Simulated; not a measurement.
Reactions of C4H7NO (`CNC=CC=O`).

Isolated molecules relaxed with PBE0-D4/def2-TZVP; ΔE leaves out vibrations. CCSD(T)/CBS adds triple-zeta CCSD(T) − MP2 to the extrapolated MP2 energy (def2 sets, frozen cores). Double bonds are as drawn, so ΔE can hold a change between cis and trans. Functionals use def2-TZVPP. Elements past krypton have def2 core potentials. For Br, Ge, Te outer-core shells are correlated without core-valence functions, which leaves a few kJ/mol of doubt a bond. Scalar relativity is left out up to krypton. One conformer a species, not always the lowest.

| reaction | ωB97X-V (kJ/mol) | PBE0-D4 (kJ/mol) | ωB97M-V (kJ/mol) | CCSD(T)/CBS(def2) (kJ/mol) |
| --- | --- | --- | --- | --- |
| `CN/C=C/C=O` + `[SiH3][TeH]` → `O=C[Te][SiH3]` + `C=CNC` | 46 | 44 | 43 | 32 |
| `CN/C=C/C=O` + `[CH3][Al]([CH3])[OH]` → `[CH3][Al-]1([CH3])[O]C=CC=[O+]1` + CH₃NH₂ | -108 | -102 | -106 | -102 |
| `CN/C=C/C=O` + `C[O][GeH]([OH])[F]` → `C[O][GeH]([F])[O]C` + `N/C=C/C=O` | 29 | 33 | 30 | 31 |
| `CN/C=C/C=O` + `O[SiH2][SiH2]O` → `O=CO[SiH2][SiH2]O` + `C=CNC` | -19 | -10 | -18 | -15 |
| `CN/C=C/C=O` → `CC1(O)C=NC1` | 73 | 88 | 76 | 68 |
| `CN/C=C/C=O` + `NBCBr` → `CNBCBr` + `N/C=C/C=O` | 16 | 17 | 16 | 14 |

Largest T1 diagnostic: 0.016, for `O=C[Te][SiH3]`.

Wall-clock times of runs on species here: PBE0-D4/def2-TZVP vibrational analysis (8 runs), 25 s to 4.7 min each. They ran on 2 to 4 threads of Arm Neoverse V1 or Arm Neoverse V2 (where recorded). Some shared hosts; development build.
